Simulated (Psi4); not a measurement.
Intended: FK, charge -1, doublet, at the geometry of the source list (a state made from the parent by changing its charge; the spin is typed, not shown lowest) (a gas-phase anion, which may not be bound at this level), R2SCAN/def2-SVP in Psi4 1.11.

The Psi4 input:
```
memory 2 GB

molecule mol {
-1 2
K    -0.539800   -0.445200   -0.729200
F     0.539800    0.445200    0.729200
}

set {
  basis def2-svp
  reference uks
  scf_type dff
}

energy('r2scan')
print_variables()
```

The log (banner, timings and long lists left out):

```
Traceback (most recent call last):
  File "psi4", line 375, in <module>
  File "<string>", line 23, in <module>

RuntimeError:
Fatal Error: DFF is not a valid choice
The most recent 5 function calls were:

psi::PsiException::PsiException(std::__cxx11::basic_string<char, std::char_traits<char>, std::allocator<char> >, char const*, int)
psi::Data::assign(std::__cxx11::basic_string<char, std::char_traits<char>, std::allocator<char> >)
psi::Options::set_global_str(std::__cxx11::basic_string<char, std::char_traits<char>, std::allocator<char> > const&, std::__cxx11::basic_string<char, std::char_traits<char>, std::allocator<char> > const&)

Printing out the relevant lines from the Psithon --> Python processed input file:
    F     0.539800    0.445200    0.729200
    ""","mol")
    core.IO.set_default_namespace("mol")
    core.set_global_option("BASIS", "def2-svp")
    core.set_global_option("REFERENCE", "uks")
--> core.set_global_option("SCF_TYPE", "dff")
    energy('r2scan')
    print_variables()

!----------------------------------------------------------------------------------!
!                                                                                  !
! Fatal Error: DFF is not a valid choice                                           !
! The most recent 5 function calls were:                                           !
! psi::PsiException::PsiException(std::__cxx11::basic_string<char,                 !
!     std::char_traits<char>, std::allocator<char> >, char const*, int)            !
! psi::Data::assign(std::__cxx11::basic_string<char, std::char_traits<char>,       !
!     std::allocator<char> >)                                                      !
! psi::Options::set_global_str(std::__cxx11::basic_string<char,                    !
!     std::char_traits<char>, std::allocator<char> > const&,                       !
!     std::__cxx11::basic_string<char, std::char_traits<char>,                     !
!     std::allocator<char> > const&)                                               !
!                                                                                  !
!----------------------------------------------------------------------------------!
```

**Question.** Why isn't this the intended calculation, and what should change?

**Answer.** scf_type has a value that isn't offered. The program stops before any SCF cycle: `Fatal Error: DFF is not a valid choice`. Mend: df, pk, direct or cd, or the default.
```diff
   reference uks
-  scf_type dff
 }
```
The mended run converges to -699.56313 Eh.
